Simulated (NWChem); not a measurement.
System: CH₄AlF₃O; SMILES of its parts CO.[F][Al]([F])[F]

Here is an NWChem input.

```
start job
memory heap 200 mb stack 900 mb global 1100 mb
geometry units angstroms noautosym nocenter noautoz
  Al    -0.061780     0.608253     0.016253
  F      1.473529     1.162235    -0.325153
  F     -0.841433     1.272154     1.317535
  F     -1.013920     0.141224    -1.266275
  C     -0.016667    -2.336125    -0.054383
  O      0.568946    -1.154040     0.564126
  H      0.159630    -2.327640    -1.131305
  H     -1.085115    -2.278582     0.143306
  H      0.410813    -3.222331     0.417606
  H      1.534006    -1.132818     0.431597
end
basis spherical
  * library pcsseg-1
end
dft
  xc bhlyp
  iterations 150
end
property
  shielding
  efieldgrad
end
task dft property
```

NWChem printed, in part:

```
             Northwest Computational Chemistry Package (NWChem) 7.3.0
             --------------------------------------------------------

                             Geometry "geometry" -> ""
                             -------------------------

 Output coordinates in angstroms (scale by  1.889725989 to convert to a.u.)

  No.       Tag          Charge          X              Y              Z
 ---- ---------------- ---------- -------------- -------------- --------------
    1 Al                  13.0000    -0.06178000     0.60825300     0.01625300
    2 F                    9.0000     1.47352900     1.16223500    -0.32515300
    3 F                    9.0000    -0.84143300     1.27215400     1.31753500
    4 F                    9.0000    -1.01392000     0.14122400    -1.26627500
    5 C                    6.0000    -0.01666700    -2.33612500    -0.05438300
    6 O                    8.0000     0.56894600    -1.15404000     0.56412600
    7 H                    1.0000     0.15963000    -2.32764000    -1.13130500
    8 H                    1.0000    -1.08511500    -2.27858200     0.14330600
    9 H                    1.0000     0.41081300    -3.22233100     0.41760600
   10 H                    1.0000     1.53400600    -1.13281800     0.43159700

 Effective nuclear repulsion energy (a.u.)     330.0671048136

                              NWChem Property Module
                              ----------------------

  itol2e modified to match energy
  convergence criterion.

                                 NWChem DFT Module
                                 -----------------

 Summary of "ao basis" -> "ao basis" (spherical)
 ------------------------------------------------------------------------------
       Tag                 Description            Shells   Functions and Types
 ---------------- ------------------------------  ------  ---------------------
 Al                         pcsseg-1                10       24   4s5p1d
 F                          pcsseg-1                 7       17   3s3p1d
 C                          pcsseg-1                 7       17   3s3p1d
 O                          pcsseg-1                 7       17   3s3p1d
 H                          pcsseg-1                 3        5   2s1p

  itol2e modified to match energy
  convergence criterion.

            General Information
            -------------------
          SCF calculation type: DFT
          Wavefunction type:  closed shell.
          No. of atoms     :    10
          No. of electrons :    58
           Alpha electrons :    29
            Beta electrons :    29
          Charge           :     0
          Spin multiplicity:     1
          Use of symmetry is: off; symmetry adaption is: off
          Maximum number of iterations: 150
          AO basis - number of functions:   129
                     number of shells:    57
          Convergence on energy requested:  1.00D-07
          Convergence on density requested:  1.00D-05
          Convergence on gradient requested:  5.00D-04

              XC Information
              --------------
                        BHLYP Method XC Functional
                     Hartree-Fock (Exact) Exchange  0.500
                        Slater Exchange Functional  0.500 local
                    Becke 1988 Exchange Functional  0.500 non-local
              Lee-Yang-Parr Correlation Functional  1.000

[...]

          -----------------------------------------
          Chemical Shielding Tensors (GIAO, in ppm)
          -----------------------------------------

                                NWChem CPHF Module
                                ------------------

  scftype          =     RHF
  nclosed          =       29
  nopen            =        0
  variables        =     2900
  # of vectors     =        3
  tolerance        = 0.10D-03
  level shift      = 0.00D+00
  max iterations   =       50
  max subspace     =       30

 SCF residual:    1.1549792035881695E-004

Iterative solution of linear equations
  No. of variables     2900
  No. of equations        3
  Maximum subspace       30
        Iterations       50
       Convergence  1.0D-04

   iter   nsub   residual    time
   ----  ------  --------  ---------
     1      3    5.56D-01     132.2
     2      6    3.38D-02     146.6
     3      9    3.58D-03     161.3
     4     12    3.96D-04     175.6
     5     15    3.45D-05     190.1

      Atom:    1  Al
        Diamagnetic
    791.7333     -0.4579      0.1083
     -0.4579    792.6494      0.4859
      0.1083      0.4859    790.6757

        Paramagnetic
   -239.7372     14.9776    -12.0718
     14.9776   -305.8010     32.5019
    -12.0718     32.5019   -238.5924

        Total Shielding Tensor
    551.9962     14.5196    -11.9635
     14.5196    486.8484     32.9878
    -11.9635     32.9878    552.0834

           isotropic =     530.3093
          anisotropy =      56.8036

          Principal Components and Axis System
                 1           2           3
              568.1783    553.6031    469.1465

      1        -0.3911      0.8953     -0.2131
      2         0.2851      0.3381      0.8969
      3         0.8751      0.2900     -0.3875

      Atom:    2  F
        Diamagnetic
    483.4029      7.9752     -4.5449
      7.9752    467.3819     -2.5892
     -4.5449     -2.5892    462.7813

        Paramagnetic
    -41.0749     31.9026    -16.3779
     31.9026   -100.1688     -5.3591
    -16.3779     -5.3591    -96.9415

        Total Shielding Tensor
    442.3280     39.8778    -20.9228
     39.8778    367.2130     -7.9483
    -20.9228     -7.9483    365.8398

           isotropic =     391.7936
          anisotropy =     109.2278

          Principal Components and Axis System
                 1           2           3
              464.6121    360.8654    349.9033

      1         0.8961      0.1667     -0.4113
      2         0.3849      0.1691      0.9073
      3        -0.2208      0.9714     -0.0874

      Atom:    3  F
        Diamagnetic
    467.6493     -5.6406     -9.8623
     -5.6406    467.0916      8.8730
     -9.8623      8.8730    477.6150

        Paramagnetic
    -87.9949    -10.8931    -27.4012
    -10.8931    -99.0182     20.1733
    -27.4012     20.1733    -51.8691

        Total Shielding Tensor
    379.6545    -16.5336    -37.2635
    -16.5336    368.0734     29.0463
    -37.2635     29.0463    425.7458

           isotropic =     391.1579
          anisotropy =     101.4969

          Principal Components and Axis System
                 1           2           3
              458.8225    358.9114    355.7398

      1        -0.4577      0.8545      0.2457
      2         0.3456     -0.0837      0.9346
      3         0.8192      0.5128     -0.2570

      Atom:    4  F
        Diamagnetic
    469.8309      3.0565     11.8281
      3.0565    465.5044      4.1603
     11.8281      4.1603    476.3093

        Paramagnetic
    -64.4436      6.6140     20.2029
      6.6140   -111.6324      8.8937
     20.2029      8.8937    -44.7036

        Total Shielding Tensor
    405.3873      9.6705     32.0310
      9.6705    353.8721     13.0540
     32.0310     13.0540    431.6057

           isotropic =     396.9550
          anisotropy =      88.1068

          Principal Components and Axis System
                 1           2           3
              455.6929    383.9035    351.2686

      1         0.5518      0.8272     -0.1066
      2         0.1574      0.0223      0.9873
      3         0.8190     -0.5615     -0.1179

      Atom:    5  C
        Diamagnetic
    240.8936      5.8391      3.8544
      5.8391    255.5484      5.7827
      3.8544      5.7827    242.7986

        Paramagnetic
   -131.3857     23.4070     10.4889
     23.4070   -101.1107     18.5993
     10.4889     18.5993   -129.5196

        Total Shielding Tensor
    109.5079     29.2462     14.3433
     29.2462    154.4377     24.3820
     14.3433     24.3820    113.2790

           isotropic =     125.7415
          anisotropy =      82.3922

          Principal Components and Axis System
                 1           2           3
              180.6697    102.0040     94.5510

      1         0.4162      0.0749      0.9062
      2         0.8231     -0.4545     -0.3404
      3         0.3864      0.8876     -0.2508

      Atom:    6  O
        Diamagnetic
    398.0822      2.7642      2.7149
      2.7642    400.6557      3.8836
      2.7149      3.8836    379.7311

        Paramagnetic
    -26.3550    -16.5230     -7.8447
    -16.5230    -95.0269    -16.0071
     -7.8447    -16.0071   -101.6052

        Total Shielding Tensor
    371.7272    -13.7587     -5.1298
    -13.7587    305.6289    -12.1235
     -5.1298    -12.1235    278.1259

           isotropic =     318.4940
          anisotropy =      84.0865

          Principal Components and Axis System
                 1           2           3
              374.5517    308.3589    272.5715

      1         0.9812      0.1649      0.1002
      2        -0.1909      0.9055      0.3791
      3        -0.0282     -0.3911      0.9199

      Atom:    7  H
        Diamagnetic
     21.4682      0.2877     -0.6592
      0.2877     27.2056      3.9372
     -0.6592      3.9372     36.9253

        Paramagnetic
      2.1708      0.2035      1.4889
      0.2035      1.6857     -0.3110
      1.4889     -0.3110     -6.9294

[...]
```

Level: BHandHLYP/pcSseg-1, GIAO. Coordinates come from a B3LYP/6-31G* (spherical d) optimisation. NWChem prints the field gradient with the sign opposite to the second derivative of the potential. The printed shielding anisotropy is the first printed principal value minus the mean of the other two.
